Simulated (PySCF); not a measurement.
Choosing a molecule for a target property.

Each SMILES stands for a single optimised conformer of the isolated species, non-relativistic unless stated; the electronic structure was computed with PySCF and density fitting.

Dipoles, sizes and rotational constants follow the conformer. The torsions of the flexible species, by atom-mapped SMILES:
- `[SH:1][c:2]1[cH:3][cH:4][cH:5][cH:6][cH:7]1`: H–S1–C2–C3 179°
- `[CH:1]#[C:2][CH2:3][CH2:4][Cl:5]`: C2–C3–C4–Cl5 180°
- `[N:1]#[C:2]/[CH:3]=[CH:4]\[NH2:5]`: H–N5–C4–C3 -169°, H–N5–C4–C3 -8°
- `[CH3:1][Si:2]([F:3])([F:4])[N:5]=[C:6]=[O:7]`: C1–Si2–N5–C6 -6°
- `[O:1]=[S:2]=[N:3][c:4]1[cH:5][cH:6][cH:7][cH:8][cH:9]1`: S2–N3–C4–C5 -179°

Question: Wanted: dipole moment between 1.7 D and 2.2 D (B97-2/pcSseg-2) and HOMO energy below -6.3 eV (B97-2/pcSseg-2), at PBE0-D3(BJ)/def2-TZVP geometries. Which candidate meets both?
A. `C[SiH2]Cl`
B. `C(=O)=N[Si](F)(C)F`
C. `SC1=CC=CC=C1`
D. `C(CCl)C#C`
E. `N#C/C=C\N`

Answer: A. Computed values:
```
           species  dipole moment  HOMO energy
      SC1=CC=CC=C1         1.12 D     -6.16 eV
         C(CCl)C#C         1.42 D     -7.83 eV
         C[SiH2]Cl         2.01 D     -8.54 eV
C(=O)=N[Si](F)(C)F         2.44 D     -9.04 eV
         N#C/C=C\N         5.33 D     -6.46 eV
```

Question: Wanted: HOMO–LUMO gap between 5 eV and 7 eV (B97-2/pcSseg-2) and smallest rotational constant below 2 GHz (PBE0-D3(BJ)/def2-TZVP), at PBE0-D3(BJ)/def2-TZVP geometries. Which candidate meets both?
A. `O=S=NC1=CC=CC=C1`
B. `Sc1ccccc1`
C. `C[SiH2]Cl`
D. `C#CCCCl`

Answer: B. Computed values:
```
         species  HOMO–LUMO gap  smallest rotational constant
O=S=NC1=CC=CC=C1        4.18 eV                     0.714 GHz
       Sc1ccccc1        5.69 eV                     1.244 GHz
         C#CCCCl        7.92 eV                     1.451 GHz
       C[SiH2]Cl        8.86 eV                     3.308 GHz
```

Wall times with 8 to 14 atoms in the input: B97-2/pcSseg-2 NMR shielding (6 runs), 9.6 to 64 s each; PBE0-D3(BJ)/def2-TZVP geometry optimisation (4 runs), 48 s to 4.1 min each. They ran on 1 to 2 threads of various Arm Neoverse and Intel Xeon processors. Each time covers all that its run computed. The hosts were shared with other jobs.
